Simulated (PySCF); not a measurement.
**MgAt and its ions**

UHF; PySCF, scalar-relativistic core potentials, basis sets Mg aug-cc-pVDZ, At aug-cc-pVDZ-PP with ECP60. Neutral (UHF): doublet (σ ↑), Re = 2.704 Å, ωe = 286 cm⁻¹, De = 1.70 eV, HOMO -7.70 eV, LUMO -0.37 eV.

MgAt⁺ (RHF): singlet (closed shell), Re = 2.565 Å, ωe = 353 cm⁻¹. The energies at the minima are -461.02495 hartree for MgAt and -460.75865 for MgAt⁺.

Question: Work out the adiabatic ionisation energy, without and with harmonic zero-point energies (1 hartree = 27.2114 eV, 1 eV = 8065.5 cm⁻¹), and the change of the bond length.

Answer: At HF: 0.26630 hartree = 7.246 eV between the minima; the zero-point term (353.0 − 286.0)/2 cm⁻¹ = +0.004 eV makes it 7.251 eV. Re changes by -13.9 pm against the neutral. The electron leaves a σ orbital; in so polar a molecule the change of length follows mostly from the change of the ionic charges.

MgAt⁻ (RHF): singlet (closed shell), Re = 3.139 Å, ωe = 122 cm⁻¹. The energies at the minima are -461.02495 hartree for MgAt and -461.06018 for MgAt⁻.

Question: Work out the adiabatic electron affinity, without and with harmonic zero-point energies (1 hartree = 27.2114 eV, 1 eV = 8065.5 cm⁻¹), and the change of the bond length.

Answer: At HF: 0.03523 hartree = 0.959 eV between the minima; the zero-point term (286.0 − 122.0)/2 cm⁻¹ = +0.010 eV makes it 0.969 eV. Re changes by +43.5 pm against the neutral. The electron enters a σ orbital, and the ion is left as a loose complex of an ion and an atom.

Spin–orbit coupling is left out, which matters for elements this heavy, above all for dissociation energies. Hartree–Fock leaves out correlation, which carries a large part of most bond energies and some tenths to 1 eV of ionisation energies. States were picked by a PBE0 search and need not be the measured ground states.

Neutral and ion stand on different kinds of reference determinant, which adds to the error of the difference.
